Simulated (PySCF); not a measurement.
A species of formula C7H14 has this rotational fingerprint, computed with PBE0/def2-SVPD in PySCF (dipole) on a GFN2-xTB geometry, gas phase:

* Rotational constants: A = 3371, B = 1996, C = 1415 MHz
* Dipole components: |μa| = 0.04 D, |μb| = 0.00 D, |μc| = 0.01 D
* Inertial defect: -46.03 u·Å²
* κ: -0.41

Task: Which candidate fits, each taken in the one conformer that was computed?
A. `[CH2:1]=[C:2]([CH3:3])[CH2:4][CH:5]([CH3:6])[CH3:7]` with C1–C2–C4–C5 113°, C2–C4–C5–C6 177°
B. `[CH3:1][CH2:2][CH2:3][CH:4]=[C:5]([CH3:6])[CH3:7]` with C1–C2–C3–C4 -67°, C2–C3–C4–C5 118° (2-methyl-2-hexene)
C. `C=C(C)C(C)(C)C` (2,3,3-trimethyl-1-butene)
D. `[CH3:1][CH2:2][CH2:3][C@@H:4]1[CH2:5][C@H:6]1[CH3:7]` with C1–C2–C3–C4 178°, C2–C3–C4–C5 -83°
E. `[CH3:1][CH2:2][C:3]([CH3:4])=[C:5]([CH3:6])[CH3:7]` with C1–C2–C3–C4 -88°
F. `[CH3:1][CH2:2][CH2:3][CH2:4][CH:5]1[CH2:6][CH2:7]1` with C1–C2–C3–C4 180°, C2–C3–C4–C5 179°, C3–C4–C5–C6 -83° (butylcyclopropane)

Result: E. It is CCC(C)=C(C)C, an asymmetric top, point group C1. The candidates at the same level (rigid rotor, commonest isotopes):

| SMILES | A (MHz) | B (MHz) | C (MHz) | μa (D) | μb (D) | μc (D) | Δ (u·Å²) | point group | rotor |
| --- | --- | --- | --- | --- | --- | --- | --- | --- | --- |
| C=C(C)CC(C)C | 4228 | 1555 | 1444 | 0.27 | 0.44 | 0.25 | -94.56 | C1 | near-prolate asymmetric top |
| C=C(C)C(C)(C)C | 3161 | 2292 | 1891 | 0.25 | 0.44 | 0.00 | -113.16 | C1 | asymmetric top |
| CCCC=C(C)C | 4302 | 1376 | 1329 | 0.13 | 0.18 | 0.09 | -104.42 | C1 | near-prolate asymmetric top |
| CCCCC1CC1 | 8679 | 988.9 | 949.0 | 0.07 | 0.05 | 0.07 | -36.77 | C1 | near-prolate asymmetric top |
| CCC[C@@H]1C[C@H]1C | 8212 | 1076 | 1032 | 0.02 | 0.08 | 0.03 | -41.57 | C1 | near-prolate asymmetric top |
| CCC(C)=C(C)C | 3371 | 1996 | 1415 | 0.04 | 0.00 | 0.01 | -46.03 | C1 | asymmetric top |

`C=C(C)C(C)(C)C` has C 34 % too high; `CCCC=C(C)C` has B 31 % too low; `CCC[C@@H]1C[C@H]1C` has A 144 % too high; `CCCCC1CC1` has A 157 % too high; `C=C(C)CC(C)C` has A 25 % too high. No structure here is proved a minimum.

Run times: 6 timed runs behind this (TDDFT PBE0/def2-SVPD; inputs of 21 atoms) took 34 s to 2.3 min of wall time each (median 55 s), on one thread of various Arm Neoverse and Intel Xeon processors (where recorded). Some hosts were shared with other jobs.
